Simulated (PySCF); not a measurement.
CH5Si, charge +1, singlet, at a GFN2-xTB geometry (a state made from the parent by changing its charge); MP2/6-31G* in PySCF.

Here is a job for PySCF.
```python
from pyscf import gto, scf, mp

mol = gto.M(
    atom='''
C    -1.194763   -0.177288   -0.004768
Si    0.651730    0.095631    0.001613
H    -1.691423    0.430233   -0.767997
H    -1.453261   -1.224363   -0.198556
H    -1.643892    0.094632    0.955005
H     1.230790    1.433406    0.036333
H     1.602142   -1.009007   -0.018754
''',
    basis='6-31g*',
    charge=1,
    spin=0,
    verbose=4,
)

mf = scf.RHF(mol)
mf.kernel()

pt = mp.MP2(mf)
pt.kernel()
print('E(MP2) = %.10f' % pt.e_tot)
```

It wrote (shortened):

```
PySCF version 2.14.0

[INPUT] verbose = 4
[INPUT] num. atoms = 7
[INPUT] num. electrons = 24
[INPUT] charge = 1
[INPUT] spin (= nelec alpha-beta = 2S) = 0
[INPUT] symmetry False subgroup None
[INPUT] Mole.unit = angstrom
[INPUT] Symbol           X                Y                Z      unit          X                Y                Z       unit  Magmom
[INPUT]  1 C     -1.194763000000  -0.177288000000  -0.004768000000 AA   -2.257774853764  -0.335025765172  -0.009010214162 Bohr   0.0
[INPUT]  2 Si     0.651730000000   0.095631000000   0.001613000000 AA    1.231591207163   0.180716399018   0.003048128239 Bohr   0.0
[INPUT]  3 H     -1.691423000000   0.430233000000  -0.767997000000 AA   -3.196326230790   0.813022539750  -1.451303994488 Bohr   0.0
[INPUT]  4 H     -1.453261000000  -1.224363000000  -0.198556000000 AA   -2.746265277512  -2.313710747051  -0.375216460389 Bohr   0.0
[INPUT]  5 H     -1.643892000000   0.094632000000   0.955005000000 AA   -3.106505658364   0.178828562620   1.804697897590 Bohr   0.0
[INPUT]  6 H      1.230790000000   1.433406000000   0.036333000000 AA    2.325856016853   2.708744765308   0.068659419284 Bohr   0.0
[INPUT]  7 H      1.602142000000  -1.009007000000  -0.018754000000 AA    3.027609592663  -1.906746887769  -0.035439923740 Bohr   0.0

nuclear repulsion = 55.8327301516404
number of shells = 24
number of NR pGTOs = 98
number of NR cGTOs = 42
basis = 6-31g*
ecp = {}

******** <class 'pyscf.scf.hf.RHF'> ********
method = RHF
initial guess = minao
damping factor = 0
level_shift factor = 0
DIIS = <class 'pyscf.scf.diis.CDIIS'>
diis_start_cycle = 1
diis_space = 8
diis_damp = 0
SCF conv_tol = 1e-09
SCF conv_tol_grad = None
SCF max_cycles = 50
direct_scf = True
direct_scf_tol = 1e-13
Set gradient conv threshold to 3.16228e-05
Initial guess from minao.
init E= -329.505785083482
  HOMO = -0.37245842742135  LUMO = -0.0635233704506462  gap/eV = 8.40655
cycle= 1 E= -329.348034956665  delta_E= 0.158  |g|= 0.321  |ddm|= 1.94
  HOMO = -0.754827837727298  LUMO = -0.261180979220671  gap/eV = 13.43282
cycle= 2 E= -329.393965944894  delta_E= -0.0459  |g|= 0.0725  |ddm|= 0.568
  HOMO = -0.708185254119897  LUMO = -0.211943666139674  gap/eV = 13.50342
cycle= 3 E= -329.396090728413  delta_E= -0.00212  |g|= 0.0201  |ddm|= 0.0922
  HOMO = -0.714767521140075  LUMO = -0.212939750873527  gap/eV = 13.65543
cycle= 4 E= -329.396276901541  delta_E= -0.000186  |g|= 0.00527  |ddm|= 0.0292
  HOMO = -0.71431868273091  LUMO = -0.213774323781238  gap/eV = 13.62051
cycle= 5 E= -329.396290336271  delta_E= -1.34e-05  |g|= 0.00151  |ddm|= 0.00797
  HOMO = -0.714638296320008  LUMO = -0.213862513689544  gap/eV = 13.62680
cycle= 6 E= -329.396291930688  delta_E= -1.59e-06  |g|= 0.000385  |ddm|= 0.00266
  HOMO = -0.714622273678724  LUMO = -0.213838068506727  gap/eV = 13.62703
cycle= 7 E= -329.396292088967  delta_E= -1.58e-07  |g|= 7.12e-05  |ddm|= 0.00106
  HOMO = -0.714604540821851  LUMO = -0.213826912652211  gap/eV = 13.62685
cycle= 8 E= -329.396292093419  delta_E= -4.45e-09  |g|= 7.29e-06  |ddm|= 0.000181
  HOMO = -0.714603478713971  LUMO = -0.213827163565594  gap/eV = 13.62682
cycle= 9 E= -329.39629209346  delta_E= -4.09e-11  |g|= 1.52e-06  |ddm|= 1.77e-05
  HOMO = -0.714603383893799  LUMO = -0.213827027611009  gap/eV = 13.62682
Extra cycle  E= -329.396292093463  delta_E= -3.07e-12  |g|= 5.87e-07  |ddm|= 3.01e-06
converged SCF energy = -329.396292093463

******** <class 'pyscf.mp.mp2.RMP2'> ********
nocc = 12, nmo = 42
E(RMP2) = -329.598657257194  E_corr = -0.202365163730757
E(SCS-RMP2) = -329.604731146154  E_corr = -0.208439052690859
E_corr(same-spin) = -0.0396913197531339
E_corr(oppo-spin) = -0.162673843977623
E(MP2) = -329.5986572572
```
